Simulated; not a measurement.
A set of 12 reactions (group exchange), with CCSD(T)/CBS values in kJ/mol:

| reaction | ΔE |
| --- | --- |
| `[F][GeH2][NH][GeH3]` + SiH₄ → `[F][GeH2][SiH3]` + `[NH2][GeH3]` | 26.2 |
| `N=C=C[SiH3]` + `NC[SeH]` → `NC([SiH3])[SeH]` + `C=C=N` | 33.4 |
| `C/C=C/Br` + `COC=O` → `C/C=C/C(=O)OC` + HBr | -53.1 |
| `[CH3][Al]([CH3])[TeH]` + `CC1CO1` → `[CH3][AlH][TeH]` + `C[C@@H]1O[C@H]1C` | 27.7 |
| `FB(F)C1CC1` + `C=NCO` → `C=NB(F)F` + `OCC1CC1` | -44.1 |
| `NBCCN` + `COC[SiH2]F` → `NBOC[SiH2]F` + `CCCN` | -165.7 |
| `C[CH2][GaH][SeH]` + `FCCCl` → `[F][GaH][SeH]` + `CCCCCl` | -148.6 |
| `[SiH3][Se][GaH][Cl]` + `CF` → `FC[Se][SiH3]` + `[Cl][GaH2]` | 162.2 |
| `[SiH3]C1CCC1` + `F/C=C\CF` → `F/C=C(\[SiH3])CF` + `C1CCC1` | -8.2 |
| `NC(F)([SiH3])S` + `O=C[N]([AlH2])[SiH3]` → `[AlH2][N]([SiH3])[SiH3]` + `NC(F)(S)C=O` | -32.2 |
| `[BH2][SnH2][OH]` + `NC/C(O)=C\F` → `B/C=C(\O)CN` + `[OH][SnH2][F]` | -199.8 |
| `CC(O)(O)F` + `CCCCCC` → `CCCC(C)CC` + `OC(O)F` | 23.9 |

Isolated molecules relaxed with PBE0-D4/def2-TZVP; ΔE leaves out vibrations. CCSD(T)/CBS is the MP2 limit (def2-TZVPP, def2-QZVPP) plus CCSD(T) − MP2 in def2-TZVPP, frozen cores. This one scheme is used for every species. Double bonds are as drawn, so ΔE can hold a change between cis and trans. Functionals use def2-TZVPP. B3LYP here is the variant with VWN-RPA as its local correlation; programs differ in this. Elements past krypton have def2 core potentials. For Br, Ga, Ge, Se, Sn, Te outer-core shells are correlated without core-valence functions, which leaves a few kJ/mol of doubt a bond. Scalar relativity is left out up to krypton. One conformer a species, not always the lowest.

Question: Give the mean, mean absolute and largest difference (level minus CCSD(T)/CBS, kJ/mol) for: PBE-D4, r2SCAN-D4, B3LYP-D4, ωB97X-V, ωB97M-V, PBE, r2SCAN, MP2/def2-TZVPP, SCS-MP2/def2-TZVPP, CCSD(T)/def2-TZVPP, HF/def2-QZVPP, MP2/def2-QZVPP, SCS-MP2/def2-QZVPP, MP2/CBS(def2). (Estimate.)

Answer: the program gave:
```
             level  mean  mean absolute  largest
            PBE-D4   0.6            6.5    -19.3
         r2SCAN-D4  -1.2            4.3     -9.5
          B3LYP-D4  -0.3            3.0      8.2
           ωB97X-V  -0.1            3.9    -11.4
           ωB97M-V  -0.4            2.9    -10.3
               PBE   0.7            7.3    -21.9
            r2SCAN  -1.1            4.4    -10.3
    MP2/def2-TZVPP  -0.4            3.6     10.3
SCS-MP2/def2-TZVPP  -0.2            3.8     11.4
CCSD(T)/def2-TZVPP   0.4            2.6      9.4
     HF/def2-QZVPP  -1.9            6.5     14.3
    MP2/def2-QZVPP  -0.9            4.2    -12.2
SCS-MP2/def2-QZVPP  -0.8            4.0      9.2
     MP2/CBS(def2)  -0.8            4.2    -14.7
```

The largest T1 diagnostic in the set is 0.015, for `O=C[N]([AlH2])[SiH3]` (customary mark 0.02).

CCSD(T)/CBS is a level of theory with its own doubt, and the functionals carry their triple-zeta basis error, so these figures describe this set and don't rank the functionals.

Wall-clock times of runs on species here (2 to 23 atoms): PBE-D4/def2-TZVPP single point (48 runs), 0.5 to 4.5 s each on 2 to 4 threads, plus one NVIDIA H100 GPU for 4 of the runs; B3LYP-D4/def2-TZVPP single point (48 runs), 0.55 to 13 s each on 2 to 4 threads, plus one NVIDIA H100 GPU for 4 of the runs; wB97X-V/def2-TZVPP single point (48 runs), 1.1 to 17 s each on 2 to 4 threads, plus one NVIDIA H100 GPU for 4 of the runs; CCSD(T)/def2-QZVPP single point (8 runs), 6.5 to 54 s each on 2 to 4 threads, plus one NVIDIA H100 GPU for 3 of the runs; PBE0-D4/def2-TZVP relaxation (48 runs), 2 to 80 s each on 2 to 4 threads, plus one NVIDIA H100 GPU for 7 of the runs; PBE0-D4/def2-TZVP vibrational analysis (30 runs), 3.5 s to 5.5 min each on 2 to 4 threads, plus one NVIDIA H100 GPU for 3 of the runs. They ran on various AMD EPYC, Arm Neoverse and Intel Xeon processors (where recorded). Some hosts and some GPUs were shared, so the times are rough. The program was a development build.
